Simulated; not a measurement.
The gradient vanishes at this geometry of Al(Me)2Cl.

```xyz
10

Al     0.0000    -0.4938     0.0000
C      1.7290     0.3533     0.0000
H      2.6964     0.8377     0.0000
H      1.8163    -0.7425     0.0000
H      0.9268     1.1028     0.0000
C     -1.7290     0.3533     0.0000
H     -2.6963     0.8377     0.0000
H     -1.8163    -0.7425     0.0000
H     -0.9268     1.1028     0.0000
Cl     0.0000    -2.6089     0.0000
```
Charge 0, spin multiplicity 1.

Question: Is this stationary point a minimum or a saddle point for PBE/def2-TZVP, restricted as run? Give the evidence from the Hessian.

Answer: Saddle of order 5, 1466i, 1270i, 323i, 281i, 250i cm⁻¹. Harmonic wavenumbers (cm⁻¹): 1466i, 1270i, 323i, 281i, 250i, 207, 257, 272, 286, 479, 590, 611, 708, 717, 1346, 1365, 1516, 1548, 2927, 2957, 3150, 3196, 3232, 3232. The lowest imaginary mode moves mainly H5, H9, H8, H4. Stepping along it and relaxing lowers the energy by 121.9 kcal/mol: the bonds are kept (that point against this one: sorted bond angles differing by up to 67°), and the point group is then C2 (very flat minimum (lowest mode 8 cm⁻¹; its symmetry is not resolved)). The drop is so large because both methyl groups are planar at the saddle and become tetrahedral on relaxing.
